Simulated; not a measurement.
Isolated molecules relaxed with PBE0-D4/def2-TZVP; ΔE leaves out vibrations. CCSD(T)/CBS adds triple-zeta CCSD(T) − MP2 to the extrapolated MP2 energy (def2 sets, frozen cores). This one scheme is used for every species. Double bonds are as drawn, so ΔE can hold a change between cis and trans. DFT in def2-TZVPP. B3LYP here is the variant with VWN-RPA as its local correlation; programs differ in this. Each species was taken in one conformer, which may not be the lowest.

`CC(=O)/C=C(\O)C(C)C` + `[AlH2][Cl]` → `C[CH](C)[AlH][Cl]` + `CC(=O)/C=C\O`  (formal exchange of groups at a C–C bond)

```csv
level,ΔE (kJ/mol),difference from CCSD(T)/CBS
BLYP-D4,5.7,-4.4
PBE0-D4,8.6,-1.5
r2SCAN0-D4,11.2,1.1
CAM-B3LYP-D4,12.2,2.1
ωB97X-V,12.8,2.7
PBE0,5.6,-4.5
B3LYP,3.2,-6.9
LC-ωPBE,7.7,-2.4
HF/def2-TZVPP,13.4,3.3
CCSD/CBS(def2),9.1,-1.0
CCSD(T)/CBS,10.1,0
```

Largest T1 diagnostic among the species: 0.017.

The D4 term adds +4.7 kJ/mol with B3LYP and +3.0 kJ/mol with PBE0; it sums over pairs of atoms, weighted by their polarisabilities, and B3LYP, whose exchange is more repulsive, gets the larger term. From BLYP to BHLYP (50 % exact exchange), in def2-TZVPP and without D4, ΔE moves by +10.3 kJ/mol.

CCSD(T)/CBS has its own doubt, a few kJ/mol and more with outer-core shells, so smaller differences from it don't rank the levels.

Wall-clock times of runs on species here (4 to 21 atoms): LC-wPBE/def2-TZVPP single point (3 runs), 0.55 to 3.9 s each on 4 threads, plus one NVIDIA H100 GPU for one of the runs; PBE0-D4/def2-TZVP vibrational analysis (3 runs), 2.9 s to 3.1 min each on 4 threads. They ran on various AMD EPYC and Arm Neoverse processors (where recorded). Some hosts and some GPUs were shared, and the program was a development build.
